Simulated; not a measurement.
One change: `[SiH3]C1([SiH3])[SiH2]S1` becomes `OC1([SiH3])[SiH2]S1`.

PBE0-D4/def2-TZVP geometries, multiplicity 1. Each molecule was computed in one conformer, which needn't be the lowest.

```
                             property  `[SiH3]C1([SiH3])[SiH2]S1`
   LUMO energy (PBE0/def2-TZVPP) / eV                       -0.75
  HOMO energy (B3LYP/def2-TZVPP) / eV                       -6.77
  LUMO energy (B3LYP/def2-TZVPP) / eV                       -0.94
HOMO–LUMO gap (B3LYP/def2-TZVPP) / eV                        5.82
 HOMO–LUMO gap (PBE0/def2-TZVPP) / eV                        6.26
HOMO energy (ωB97M-V/def2-TZVPP) / eV                       -9.16
```

(1) Give the same properties after the change, and the shifts. (Estimate.)

## Answers

(1) The program gave:
```tsv
property	`OC1([SiH3])[SiH2]S1`	shift
LUMO energy (PBE0/def2-TZVPP) / eV	-0.67	0.08
HOMO energy (B3LYP/def2-TZVPP) / eV	-6.84	-0.07
LUMO energy (B3LYP/def2-TZVPP) / eV	-0.88	0.06
HOMO–LUMO gap (B3LYP/def2-TZVPP) / eV	5.96	0.14
HOMO–LUMO gap (PBE0/def2-TZVPP) / eV	6.40	0.14
HOMO energy (ωB97M-V/def2-TZVPP) / eV	-9.20	-0.04
```

With PBE0 the HOMO falls by 0.06 eV and the LUMO rises by 0.08 eV, so the gap widens by about 0.14 eV. PBE moves the HOMO by -0.01 eV and ωB97M-V by -0.04 eV.

B3LYP here is the variant with VWN-RPA as its local correlation; programs differ in this.

Positive LUMOs are unbound, so they and the gaps depend on the basis.

Wall-clock times of runs on species here (11 to 13 atoms): PBE0-D4/def2-TZVPP single point (2 runs), 5.5 to 7.5 s each; wB97M-V/def2-TZVPP single point (2 runs), 18 to 26 s each; PBE0-D4/def2-TZVP relaxation (2 runs), 27 to 75 s each. They ran on 4 threads of Arm Neoverse N1 or Arm Neoverse V2. The hosts were shared, so the times are rough. The program was a development build.
